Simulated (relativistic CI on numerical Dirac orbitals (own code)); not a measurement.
# Line list: Electric-dipole lines, Fr⁵⁹⁺

These numbers are calculated, not measured: Dirac-Coulomb-Breit CI, orbitals from a KLI potential per configuration, QED by a radiative potential, unscaled Slater integrals (own radial code, finite nucleus).

Configuration list (outside the closed core [Ne]): 3s²3p⁶3d¹⁰, 3s²3p⁶3d⁹4s, 3s²3p⁶3d⁹4p, 3s²3p⁶3d⁹4d, 3s²3p⁵3d¹⁰4s, 3s²3p⁶3d⁹4f, 3s²3p⁵3d¹⁰4p, 3s²3p⁶3d⁸4s², 3s²3p⁵3d¹⁰4d, 3s²3p⁶3d⁸4s4p, 3s3p⁶3d¹⁰4s, 3s²3p⁶3d⁹5s, 3s²3p⁵3d¹⁰4f, 3s²3p⁶3d⁸4p², 3s²3p⁶3d⁸4s4d, 3s²3p⁶3d⁹5p. Levels of other configurations are missing.

| λ vac (nm) | Lower | Upper | A (s⁻¹) | log gf | S velocity/length |
| --- | --- | --- | --- | --- | --- |
| 0.29143 | 3s²3p⁶3d¹⁰ ¹S0 [1] | 3s²3p⁵3d¹⁰4d ³D°1 [101] | 1.05e+14 | -0.40 | 0.97 |
| 0.34366 | 3s²3p⁶3d¹⁰ ¹S0 [1] | 3s²3p⁵3d¹⁰4d ¹P°1 [70] | 2.53e+14 | 0.13 | 0.97 |
| 0.36978 | 3s²3p⁶3d¹⁰ ¹S0 [1] | 3s²3p⁶3d⁹4f ¹P°1 [59] | 8.77e+14 | 0.73 | 0.96 |
| 0.38503 | 3s²3p⁶3d¹⁰ ¹S0 [1] | 3s²3p⁶3d⁹4f ³D°1 [51] | 4.58e+14 | 0.49 | 0.96 |
| 0.41394 | 3s²3p⁶3d¹⁰ ¹S0 [1] | 3s²3p⁵3d¹⁰4s ¹P°1 [28] | 5.14e+13 | -0.40 | 0.97 |
| 0.75136 | 3s²3p⁶3d⁹4s ³D3 [2] | 3s²3p⁶3d⁹5p ³P°2 [87] | 1.05e+13 | -0.35 | 1.00 |
| 0.75231 | 3s²3p⁶3d⁹4s ¹D2 [3] | 3s²3p⁶3d⁹5p ³F°3 [88] | 7.60e+12 | -0.35 | 0.98 |
| 1.0219 | 3s²3p⁶3d⁹4p ³F°4 [10] | 3s²3p⁶3d⁹5s ³D3 [84] | 1.27e+13 | 0.14 | 1.00 |
| 1.0510 | 3s²3p⁶3d⁹4s ³D2 [7] | 3s²3p⁵3d¹⁰4s ³P°1 [73] | 1.86e+13 | -0.03 | 0.97 |
| 1.0511 | 3s²3p⁶3d⁹4p ³F°3 [16] | 3s²3p⁵3d¹⁰4p ³D2 [90] | 1.82e+13 | 0.18 | 0.97 |
| 1.0515 | 3s²3p⁶3d⁹4p ³F°2 [8] | 3s²3p⁵3d¹⁰4p ³D1 [79] | 1.81e+13 | -0.05 | 0.96 |
| 1.9636 | 3s²3p⁶3d⁹4p ³P°2 [4] | 3s²3p⁵3d¹⁰4p ³P1 [37] | 2.68e+12 | -0.33 | 0.94 |
| 1.9673 | 3s²3p⁶3d⁹4s ¹D2 [3] | 3s²3p⁵3d¹⁰4s ¹P°1 [28] | 3.58e+12 | -0.21 | 0.94 |
| 1.9703 | 3s²3p⁶3d⁹4d ³G5 [23] | 3s²3p⁵3d¹⁰4d ³F°4 [68] | 2.73e+12 | 0.15 | 0.88 |
| 1.9714 | 3s²3p⁶3d⁹4d ³G4 [19] | 3s²3p⁵3d¹⁰4d ³F°3 [66] | 2.82e+12 | 0.06 | 0.89 |
| 1.9730 | 3s²3p⁶3d⁹4s ³D3 [2] | 3s²3p⁵3d¹⁰4s ³P°2 [27] | 3.28e+12 | -0.02 | 0.94 |
| 1.9742 | 3s²3p⁶3d⁹4p ³F°4 [10] | 3s²3p⁵3d¹⁰4p ³D3 [60] | 2.78e+12 | 0.06 | 0.93 |
| 1.9755 | 3s²3p⁶3d⁹4p ³F°3 [5] | 3s²3p⁵3d¹⁰4p ³D2 [34] | 2.37e+12 | -0.16 | 0.93 |
| 2.8163 | 3s²3p⁶3d⁹4p ³F°2 [8] | 3s²3p⁶3d⁹4d ³F2 [32] | 1.29e+12 | -0.12 | 0.95 |
| 2.8272 | 3s²3p⁶3d⁹4p ³P°2 [4] | 3s²3p⁶3d⁹4d ³F3 [21] | 1.16e+12 | -0.01 | 1.02 |
| 2.8353 | 3s²3p⁶3d⁹4p ³F°3 [5] | 3s²3p⁶3d⁹4d ³F3 [21] | 1.50e+12 | 0.10 | 0.97 |
| 2.8462 | 3s²3p⁶3d⁹4p ³D°1 [9] | 3s²3p⁶3d⁹4d ³F2 [32] | 1.28e+12 | -0.11 | 1.00 |
| 2.8475 | 3s²3p⁶3d⁹4p ³P°2 [4] | 3s²3p⁶3d⁹4d ³D2 [20] | 2.03e+12 | 0.09 | 0.97 |
| 2.8640 | 3s²3p⁶3d⁹4p ³F°2 [8] | 3s²3p⁶3d⁹4d ³G3 [31] | 2.58e+12 | 0.35 | 1.04 |
| 2.8683 | 3s²3p⁶3d⁹4p ³F°3 [5] | 3s²3p⁶3d⁹4d ³G4 [19] | 2.56e+12 | 0.45 | 1.04 |
| 2.8979 | 3s²3p⁶3d⁹4p ³D°1 [9] | 3s²3p⁶3d⁹4d ³D1 [30] | 1.99e+12 | -0.12 | 1.00 |
| 2.9008 | 3s²3p⁶3d⁹4p ³P°2 [4] | 3s²3p⁶3d⁹4d ³P1 [18] | 2.21e+12 | -0.08 | 0.96 |
| 3.2681 | 3s²3p⁶3d⁹4s ³D3 [2] | 3s²3p⁶3d⁹4p ³D°3 [13] | 1.05e+12 | 0.07 | 0.97 |
| 3.2810 | 3s²3p⁶3d⁹4s ³D1 [6] | 3s²3p⁶3d⁹4p ³D°2 [17] | 8.96e+11 | -0.14 | 1.01 |
| 3.2893 | 3s²3p⁶3d⁹4s ¹D2 [3] | 3s²3p⁶3d⁹4p ³D°3 [13] | 7.97e+11 | -0.04 | 1.02 |
| 3.2937 | 3s²3p⁶3d⁹4s ³D2 [7] | 3s²3p⁶3d⁹4p ³D°2 [17] | 9.03e+11 | -0.13 | 0.96 |
| 3.3135 | 3s²3p⁶3d⁹4s ³D1 [6] | 3s²3p⁶3d⁹4p ³P°1 [15] | 1.47e+12 | -0.14 | 0.96 |
| 3.3136 | 3s²3p⁶3d⁹4s ¹D2 [3] | 3s²3p⁶3d⁹4p ¹P°1 [12] | 1.69e+12 | -0.08 | 0.94 |
| 3.3226 | 3s²3p⁶3d⁹4s ³D2 [7] | 3s²3p⁶3d⁹4p ³F°3 [16] | 1.78e+12 | 0.31 | 1.03 |
| 3.3257 | 3s²3p⁶3d⁹4s ³D3 [2] | 3s²3p⁶3d⁹4p ³F°4 [10] | 1.77e+12 | 0.42 | 1.04 |
| 3.3269 | 3s²3p⁶3d⁹4s ¹D2 [3] | 3s²3p⁶3d⁹4p ¹D°2 [11] | 1.39e+12 | 0.06 | 0.98 |
| 3.3290 | 3s²3p⁵3d¹⁰4s ³P°2 [27] | 3s²3p⁵3d¹⁰4p ³D3 [60] | 1.83e+12 | 0.33 | 0.98 |
| 4.9997 | 3s²3p⁶3d⁹4d ³G4 [19] | 3s²3p⁶3d⁹4f ³H°5 [42] | 4.32e+11 | 0.25 | 1.09 |
| 5.1010 | 3s²3p⁶3d⁹4p ¹D°2 [11] | 3s²3p⁶3d⁹4d ³D3 [24] | 3.04e+11 | -0.08 | 1.02 |
| 5.1264 | 3s²3p⁶3d⁹4p ³D°2 [17] | 3s²3p⁶3d⁹4d ³F3 [39] | 4.57e+11 | 0.10 | 1.01 |
| 5.1407 | 3s²3p⁶3d⁹4p ³D°3 [13] | 3s²3p⁶3d⁹4d ³F4 [26] | 4.26e+11 | 0.18 | 1.03 |
| 5.1593 | 3s²3p⁶3d⁹4p ³F°3 [16] | 3s²3p⁶3d⁹4d ³G4 [36] | 5.67e+11 | 0.31 | 1.06 |
| 5.1638 | 3s²3p⁶3d⁹4p ³F°4 [10] | 3s²3p⁶3d⁹4d ³G5 [23] | 5.61e+11 | 0.39 | 1.08 |
| 5.7997 | 3s²3p⁶3d⁹4d ³F4 [26] | 3s²3p⁶3d⁹4f ³G°5 [49] | 2.55e+11 | 0.15 | 1.05 |
| 5.8554 | 3s²3p⁶3d⁹4d ³G5 [23] | 3s²3p⁶3d⁹4f ³H°6 [46] | 2.89e+11 | 0.29 | 1.10 |

Terms are leading LS components. Brackets give the number of a level in order of energy, since labels repeat. The list gives strong lines, with weight on those to low levels, among the lowest 200 of 455 levels, so that lines to higher ones, which can be the strongest, are missing. Levels whose partners in the same complex of configurations lie outside the list can be far off, and so can their lines. Rates are taken at the computed energies, electric ones in the length gauge. A velocity-to-length ratio far from 1 marks an uncertain rate.

At this charge energies of transitions that change n are usually good to better than 1 %, and those within a shell (Δn = 0) to a few per cent.

From the table, what is the radiative lifetime of 3s²3p⁵3d¹⁰4s ¹P°1?

The listed rates from this level add up to about 5.50e+13 s⁻¹, 100 % of its decay; with all channels τ = 1.81e-14 s.

LS names give the leading component of a level, which can be under half, so a name can repeat, a term be missing and a line seem to break the LS rules.

The calculation behind this took 0.98 s of wall time on one thread (processor not recorded).
